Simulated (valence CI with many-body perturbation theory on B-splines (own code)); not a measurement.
Forbidden lines of Ts⁸⁵⁺

Calculated by valence CI with perturbative core correlation (CI+MBPT): four valence electrons over a frozen Dirac-Fock core [Ar] 3d10, radial functions for each j: 11 s, 11 p, 9 d, 7 f, 5 g, 2 h, 1 i, with the one-electron correlation potential Σ1, the two-electron term Σ2, the three-electron term Σ3, Breit, model QED; selected CI, second order for the rest (own B-spline code, finite nucleus).

No measured spectrum was set against this ion. As an estimate, large intervals hold to a few tenths of a per cent, small ones and those within an open d or f shell to about a per cent. The start configuration was taken from a lighter ion of the sequence.

Lines 1 to 20 of 20 in falling wavelength, among levels below 3383.2 eV, chosen from the decays that carry over 1 % of a level's rate. Wavelengths and rates use the calculated energies. Electric multipoles are in the length gauge, E1 and E2 with the static RPA response of the core. S is in atomic units (e²a₀⁴ for E2 and M2, e²a₀⁶ for E3), for M1 in squared Bohr magnetons. Weak lines are less certain than strong ones. Lines between different terms over intervals too small for the method are left out, as are lines whose strength nearly cancels.

Levels are named by their leading jj configuration (3d3/2^4 stands for four electrons in 3d with j = 3/2), which in mixed levels can hold well under half, so a name can repeat and another be missing. Letters in brackets count levels of one name in rising energy.

| λ vac (Å) | Upper | Lower | Type | A (s⁻¹) | S (a.u.) |
| --- | --- | --- | --- | --- | --- |
| 10.28 | (4s 4p1/2 4p3/2 4d5/2) J=4 [a] | (4s 4p1/2^2 4d5/2) J=3 | M1 | 7.54e+09 | 2.73e+00 |
| 10.12 | (4s 4p1/2 4p3/2 4d5/2) J=5 | (4s 4p1/2^2 4d5/2) J=3 | E2 | 3.35e+09 | 3.49e-03 |
| 10.07 | (4s^2 4p3/2 4d5/2) J=4 | (4s^2 4p1/2 4d5/2) J=3 | M1 | 7.22e+09 | 2.46e+00 |
| 10.07 | (4s^2 4p3/2 4d5/2) J=4 | (4s^2 4p1/2 4d5/2) J=3 | E2 | 1.47e+09 | 1.22e-03 |
| 10.04 | (4s^2 4p3/2 4d5/2) J=4 | (4s^2 4p1/2 4d5/2) J=2 | E2 | 2.72e+09 | 2.24e-03 |
| 10.01 | (4s 4p1/2 4p3/2 4d3/2) J=4 | (4s 4p1/2^2 4d3/2) J=2 | E2 | 3.70e+09 | 2.99e-03 |
| 9.986 | (4s^2 4p1/2 4p3/2) J=1 | (4s^2 4p1/2^2) J=0 | M1 | 9.50e+09 | 1.05e+00 |
| 9.931 | (4s^2 4p1/2 4p3/2) J=2 | (4s^2 4p1/2^2) J=0 | E2 | 3.60e+09 | 1.55e-03 |
| 9.928 | (4s^2 4p3/2^2) J=2 | (4s^2 4p1/2 4p3/2) J=2 | M1 | 7.21e+09 | 1.31e+00 |
| 9.928 | (4s^2 4p3/2^2) J=2 | (4s^2 4p1/2 4p3/2) J=2 | E2 | 6.48e+09 | 2.79e-03 |
| 9.873 | (4s^2 4p3/2^2) J=2 | (4s^2 4p1/2 4p3/2) J=1 | M1 | 7.23e+09 | 1.29e+00 |
| 9.873 | (4s^2 4p3/2^2) J=2 | (4s^2 4p1/2 4p3/2) J=1 | E2 | 2.87e+09 | 1.20e-03 |
| 9.795 | (4s^2 4p3/2^2) J=0 | (4s^2 4p1/2 4p3/2) J=2 | E2 | 9.51e+09 | 7.65e-04 |
| 9.742 | (4s^2 4p3/2^2) J=0 | (4s^2 4p1/2 4p3/2) J=1 | M1 | 1.50e+10 | 5.14e-01 |
| 6.973 | (4s 4p1/2 4p3/2 4d3/2) J=4 | (4s^2 4p1/2 4p3/2) J=2 | E2 | 1.98e+10 | 2.62e-03 |
| 6.934 | (4s 4p1/2^2 4d3/2) J=2 | (4s^2 4p1/2^2) J=0 | E2 | 2.30e+10 | 1.64e-03 |
| 6.164 | (4s 4p1/2 4p3/2 4d5/2) J=1 [a] | (4s^2 4p1/2 4p3/2) J=1 | E2 | 5.00e+10 | 1.19e-03 |
| 6.134 | (4s 4p1/2^2 4d5/2) J=2 | (4s^2 4p1/2^2) J=0 | E2 | 6.20e+10 | 2.40e-03 |
| 6.101 | (4s 4p1/2 4p3/2 4d5/2) J=0 | (4s^2 4p1/2 4p3/2) J=2 | E2 | 6.68e+10 | 5.04e-04 |
| 5.828 | (4s^2 4p1/2 4f5/2) J=2 | (4s^2 4p1/2^2) J=0 | E2 | 6.95e+10 | 2.09e-03 |

Cost: the calculation behind this took 4.7 min of wall time on one thread of AMD EPYC 7R43 (Zen 3). The host was shared with other jobs.
